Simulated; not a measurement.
Values are calculated unless marked as measured or tabulated.
Yb49+, configuration [Ar] 3d3.

Code: a radial shooting solver on a logarithmic mesh with Libxc functionals. Model: scalar-relativistic Kohn-Sham, LDA (Slater exchange, Perdew-Zunger correlation), spin-polarised, spherical densities, point nucleus; open shells are filled with parallel spins first (spin-orbit coupling, left out, can overturn this in heavy ions).

Energy parts (hartree):
total: -11905.7019
kinetic: 13143.7460
electron-nucleus: -26571.1544
Hartree: 1693.9252
exchange-correlation: -172.2187

Orbitals (lengths in bohr, moments of r in powers of bohr; r(90%) holds 90 % of the orbital's charge):
[
 {"orbital": "1s up", "occ.": "1", "eigenvalue (hartree)": "-2363.268", "<r^4>": "7.564e-07", "<1/r>": "80.60", "<r>": "0.01967", "r(90%)": "0.0357"},
 {"orbital": "1s down", "occ.": "1", "eigenvalue (hartree)": "-2363.251", "<r^4>": "7.562e-07", "<1/r>": "80.60", "<r>": "0.01967", "r(90%)": "0.0357"},
 {"orbital": "2s up", "occ.": "1", "eigenvalue (hartree)": "-493.0888", "<r^4>": "0.0001125", "<1/r>": "18.91", "<r>": "0.08287", "r(90%)": "0.128"},
 {"orbital": "2s down", "occ.": "1", "eigenvalue (hartree)": "-492.5267", "<r^4>": "0.0001122", "<1/r>": "18.92", "<r>": "0.08282", "r(90%)": "0.128"},
 {"orbital": "2p up", "occ.": "3", "eigenvalue (hartree)": "-448.5306", "<r^4>": "0.00008556", "<1/r>": "17.35", "<r>": "0.07363", "r(90%)": "0.120"},
 {"orbital": "2p down", "occ.": "3", "eigenvalue (hartree)": "-448.0788", "<r^4>": "0.00008527", "<1/r>": "17.36", "<r>": "0.07356", "r(90%)": "0.120"},
 {"orbital": "3s up", "occ.": "1", "eigenvalue (hartree)": "-184.6530", "<r^4>": "0.003372", "<1/r>": "7.432", "<r>": "0.2050", "r(90%)": "0.298"},
 {"orbital": "3s down", "occ.": "1", "eigenvalue (hartree)": "-184.0469", "<r^4>": "0.003391", "<1/r>": "7.415", "<r>": "0.2053", "r(90%)": "0.299"},
 {"orbital": "3p up", "occ.": "3", "eigenvalue (hartree)": "-171.2617", "<r^4>": "0.003363", "<1/r>": "6.964", "<r>": "0.2017", "r(90%)": "0.299"},
 {"orbital": "3p down", "occ.": "3", "eigenvalue (hartree)": "-170.6456", "<r^4>": "0.003387", "<1/r>": "6.948", "<r>": "0.2020", "r(90%)": "0.300"},
 {"orbital": "3d up", "occ.": "3", "eigenvalue (hartree)": "-157.3686", "<r^4>": "0.002296", "<1/r>": "6.612", "<r>": "0.1790", "r(90%)": "0.274"},
 {"orbital": "3d down", "occ.": "0", "eigenvalue (hartree)": "-156.6011", "<r^4>": "0.002320", "<1/r>": "6.601", "<r>": "0.1794", "r(90%)": "0.274"}
]

The highest occupied level is 3d up at -4282.2 eV. The density falls to 0.001 e/bohr^3 at r = 0.64 bohr. For comparison, the ionisation energy in NIST's Atomic Spectra Database is 4364 eV (theoretical). In exact Kohn-Sham theory the highest level is minus the ionisation energy, but local and semilocal functionals leave it too shallow, through self-interaction and a potential that decays too fast; potentials with the right tail come closer. Spin moment in Bohr magnetons: 3.

Run on one thread of a shared host, so times are rough (Arm Neoverse N1): 0.16 s of CPU time, 0.16 s wall, 13 iterations on 2476 mesh points.
